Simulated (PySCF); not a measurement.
Ranking problems on computed properties.

All species are isolated and taken at one optimised geometry, non-relativistic unless stated; the electronic structure was computed with PySCF and density fitting.

Dipoles, sizes and rotational constants follow the conformer. The torsions of the flexible species, by atom-mapped SMILES:
- `[CH:1]#[C:2]/[C:3]([SiH3:4])=[CH:5]/[SiH2:6][PH2:7]`: C3–C5–Si6–P7 64°, H–P7–Si6–C5 149°, H–P7–Si6–C5 57°
- `[CH:1]#[C:2][SiH2:3]/[CH:4]=[CH:5]/[SiH2:6][PH2:7]`: C2–Si3–C4–C5 0°, C4–C5–Si6–P7 -1°, H–P7–Si6–C5 -77°, H–P7–Si6–C5 -170°
- `[CH:1]#[C:2][SiH2:3]/[CH:4]=[CH:5]\[SiH2:6][PH2:7]`: C2–Si3–C4–C5 66°, C4–C5–Si6–P7 -95°, H–P7–Si6–C5 -41°, H–P7–Si6–C5 52°
- `[CH3:1][CH2:2][P:3]([PH2:4])[C:5]([F:6])([F:7])[F:8]`: C1–C2–P3–P4 -72°, C2–P3–C5–F6 59°, H–P4–P3–C2 -166°, H–P4–P3–C2 102°

Question: Rank by lowest singlet excitation, lowest first (TDDFT B3LYP/def2-SVPD at GFN2-xTB geometries).
A. `C[n+]1cc[nH]c1`
B. `[PH2+]1[C@@H](C1)C`
C. `C#C[SiH2]/C=C/[SiH2]P`
D. `C#C[SiH2]/C=C\[SiH2]P`
E. `[SiH2](/C=C(/C#C)[SiH3])P`

Answer: E (4.58 eV), D (4.85 eV), C (5.26 eV), A (6.30 eV), B (6.95 eV).

Question: Rank by smallest rotational constant, highest first (GFN2-xTB).
A. `C#C[SiH2]/C=C/[SiH2]P`
B. `Cc1nn(C)nc1F`
C. `C#C[SiH2]/C=C\[SiH2]P`
D. `C[C@@H]1C[PH2+]1`
E. `CCP(P)C(F)(F)F`

Answer: D (3.746 GHz), B (1.241 GHz), E (0.868 GHz), C (0.705 GHz), A (0.482 GHz).

Question: Rank by electronic spatial extent ⟨r²⟩ about the centre of nuclear charge, highest first (B3LYP/def2-SVPD at GFN2-xTB geometries).
A. `C#C/C([SiH3])=C/[SiH2]P`
B. `c1[n+](C)cc[nH]1`
C. `C[C@@H]1C[PH2+]1`
D. `C#C[SiH2]/C=C\[SiH2]P`
E. `C#C[SiH2]/C=C/[SiH2]P`

Answer: E (2196 bohr²), A (1766 bohr²), D (1633 bohr²), B (483 bohr²), C (384 bohr²).

Question: Rank by HOMO energy, lowest first (B3LYP/def2-SVPD at GFN2-xTB geometries).
A. `C[n+]1cc[nH]c1`
B. `C#C[SiH2]/C=C/[SiH2]P`
C. `C#C[SiH2]/C=C\[SiH2]P`
D. `C[C@@H]1C[PH2+]1`

Answer: D (-13.91 eV), A (-12.36 eV), B (-7.22 eV), C (-6.93 eV).

Q: By how much do the two ends of that ranking differ?

A: By 6.98 eV, between `C#C[SiH2]/C=C\[SiH2]P` and `C[C@@H]1C[PH2+]1`.

Question: Rank by lowest triplet excitation (Tamm–Dancoff), lowest first (TDA B3LYP/def2-SVPD at GFN2-xTB geometries).
A. `C#C[SiH2]/C=C/[SiH2]P`
B. `C[C@@H]1C[PH2+]1`
C. `C#C/C([SiH3])=C/[SiH2]P`
D. `C#C[SiH2]/C=C\[SiH2]P`
E. `C[n+]1cc[nH]c1`

Answer: C (3.12 eV), D (3.84 eV), A (4.21 eV), E (4.57 eV), B (5.53 eV).

Question: Rank by HOMO–LUMO gap, highest first (B3LYP/def2-SVPD at GFN2-xTB geometries).
A. `C(=C\[SiH2]P)/[SiH2]C#C`
B. `C[N+]1=CNC=C1`
C. `C[C@@H]1C[PH2+]1`
D. `C#C/C([SiH3])=C/[SiH2]P`
E. `[SiH2](C#C)/C=C\[SiH2]P`

Answer: C (7.70 eV), B (6.70 eV), A (6.10 eV), E (5.48 eV), D (5.04 eV).

Timing: 7 timed runs behind this (inputs of 12 to 16 atoms) took 20 s to 2 min of wall time each (median 36 s), on one thread of various AMD EPYC, Arm Neoverse and Intel Xeon processors (where recorded). Some hosts were shared with other jobs.
